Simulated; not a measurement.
Consider the cleavage of the Al–Si bond: `FC[SiH2][AlH][Cl]` + `N[SiH3]` → `[SiH3][NH][AlH][Cl]` + `FC[SiH3]`.

Program: an electronic-structure code. Geometries: PBE0-D4/def2-TZVP. ΔE: electronic, gas phase. CCSD(T)/CBS adds triple-zeta CCSD(T) − MP2 to the extrapolated MP2 energy (def2 sets, frozen cores). This one scheme is used for every species. Functionals use def2-TZVPP. Each species was taken in one conformer, which may not be the lowest. Close contacts that the SMILES don't draw, and that count in the energies: Al···F 2.02 Å in `FC[SiH2][AlH][Cl]`.

```csv
level,ΔE (kJ/mol)
B2PLYP,-85.1
MP2/def2-TZVPP,-88.3
```

**Question.** What does CCSD(T)/CBS give? (Best estimate.)

**Answer.** Computed: -78.4 kJ/mol. The listed levels differ from it by -6.7, -9.9 kJ/mol.

Largest T1 diagnostic among the species: 0.012.

From PBE to PBE0 (25 % exact exchange), in def2-TZVPP and without D4, ΔE moves by −5.2 kJ/mol. In def2-TZVPP, CCSD(T) changes the Hartree–Fock value by +21.0 kJ/mol (the triples alone add +3.6 kJ/mol) and MP2 changes it by +13.3 kJ/mol.

CCSD(T)/CBS has its own doubt, a few kJ/mol and more with outer-core shells, so smaller differences from it don't rank the levels.

Wall-clock times of runs on species here (7 to 10 atoms): PBE0-D4/def2-TZVPP single point (4 runs), 0.6 to 5.5 s each; CCSD(T)/def2-TZVPP single point (4 runs), 3.6 s to 2.1 min each. They ran on 2 to 4 threads of Arm Neoverse V1 or Arm Neoverse V2. The hosts were shared, so the times are rough. The program was a development build.
